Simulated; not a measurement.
Isolated molecules relaxed with PBE0-D4/def2-TZVP; ΔE leaves out vibrations. CCSD(T)/CBS is the MP2 limit (def2-TZVPP, def2-QZVPP) plus CCSD(T) − MP2 in def2-TZVPP, frozen cores. Functionals use def2-TZVPP. For Mg outer-core shells are correlated without core-valence functions, which leaves a few kJ/mol of doubt a bond. Each species was taken in one conformer, which may not be the lowest.

Reaction (redistribution): `C[N](C)[Mg][F]` + `CC([SiH3])CCl` → `[CH3][Mg][N](C)C` + `FC([SiH3])CCl`

`C[N](C)[Mg][F]`:

```xyz
11

C     0.975    0.887   -0.149
N     0.051   -0.212   -0.041
C    -1.250    0.255    0.361
Mg    0.487   -2.017   -0.374
F     0.892   -3.696   -0.685
H     1.098    1.425    0.807
H     0.647    1.636   -0.890
H     1.971    0.551   -0.455
H    -1.228    0.764    1.339
H    -1.968   -0.569    0.447
H    -1.675    0.976   -0.358
```

`CC([SiH3])CCl`:

Z-matrix (Å, degrees):
```
C
C 1 1.525
H 1 1.094 2 111.1
H 1 1.092 2 110.8 3 -119.7
H 1 1.092 2 111.4 3 120.1
Si 2 1.892 1 110.7 3 -62.0
C 2 1.511 1 112.9 3 61.3
H 2 1.097 1 109.3 3 -178.4
H 6 1.488 2 110.7 1 -178.1
H 6 1.486 2 109.4 1 -57.7
H 6 1.489 2 109.9 1 61.9
Cl 7 1.797 2 112.7 1 62.9
H 7 1.090 2 112.1 1 -178.3
H 7 1.091 2 111.6 1 -56.0
```

`[CH3][Mg][N](C)C`:

```xyz
14

C     0.291    2.868   -1.370
Mg    0.103    1.000   -0.478
N    -0.071   -0.710    0.339
C     0.090   -1.965   -0.344
C    -0.383   -0.928    1.725
H     1.321    3.236   -1.329
H    -0.339    3.615   -0.878
H    -0.002    2.843   -2.424
H    -0.821   -2.587   -0.304
H     0.329   -1.820   -1.404
H     0.903   -2.578    0.086
H    -1.317   -1.501    1.863
H    -0.510    0.019    2.264
H     0.407   -1.492    2.253
```

`FC([SiH3])CCl`:

```xyz
11

F     0.534    1.165    1.325
C    -0.195    0.239    0.583
Si   -0.372    0.916   -1.194
C     0.488   -1.097    0.625
Cl    0.485   -1.817    2.258
H    -1.186    0.160    1.046
H    -1.253   -0.001   -1.965
H     0.967    0.977   -1.833
H    -0.977    2.267   -1.129
H    -0.023   -1.800   -0.035
H     1.531   -1.010    0.319
```

CCSD(T)/CBS gives +249.9 kJ/mol.

Task: Another level gave +241.7 kJ/mol. Which?
A. CCSD/def2-TZVPP
B. HF/def2-TZVPP
C. PBE/def2-TZVPP
D. PBE-D4/def2-TZVPP

Result: B. HF/def2-TZVPP 241.7, PBE-D4 233.1, CCSD/def2-TZVPP 247.5, PBE 228.2 kJ/mol.

Largest T1 diagnostic among the species: 0.011.

From PBE to PBE0 (25 % exact exchange), in def2-TZVPP and without D4, ΔE moves by +8.6 kJ/mol. In def2-TZVPP, CCSD(T) changes the Hartree–Fock value by +5.0 kJ/mol (the triples alone add −0.9 kJ/mol) and MP2 changes it by +21.9 kJ/mol.

CCSD(T)/CBS has its own doubt, a few kJ/mol and more with outer-core shells, so smaller differences from it don't rank the levels.

Wall times of runs on species here (11 to 14 atoms): PBE-D4/def2-TZVPP single point (4 runs), 1.8 to 3.4 s each; PBE0-D4/def2-TZVPP single point (4 runs), 1.8 to 3.8 s each; PBE0-D4/def2-TZVP relaxation (4 runs), 12 to 33 s each; MP2/def2-QZVPP single point (4 runs), 17 to 34 s each; PBE0-D4/def2-TZVP vibrational analysis (2 runs), 1.8 to 3.7 min each; CCSD(T)/def2-TZVPP single point (4 runs), 1.9 to 11 min each. They ran on 4 threads of various Arm Neoverse and Intel Xeon processors (where recorded). Some hosts were shared with other jobs. The program was a development build.
